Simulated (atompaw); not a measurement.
## Pseudopotential generation for Th (Z = 90): PAW (atompaw), PBEsol, scalar-relativistic.

atompaw 4.2.0.5 input, output lines left out:

```
Th 90
GGA-PBESOL scalarrelativistic loggrid 2001 logderivrange -3 5 201
7 7 6 5 0 0
7 0 1
7 1 0
6 2 2
5 3 0
0 0 0
c
c
c
c
c
c
v
c
c
c
c
c
v
c
c
c
v
c
v
3
3.00 3.00 2.95 1.65
y
0.9
n
y
0.05
n
y
3.35
n
y
0.1
n
custom rrkj gramschmidtortho sinc
bessel
3.00
3.00
3.00
3.00
3.00
3.00
3.00
3.00
```

**Question.** Is a potential produced?

**Answer.** No. atompaw 4.2.0.5 stopped with "atompaw: The overlap operator has at least one negative eigenvalue!": the overlap operator built from these waves and projectors is not positive definite.

The atompaw run behind this lasted 11 s of wall time on one thread (processor not recorded).
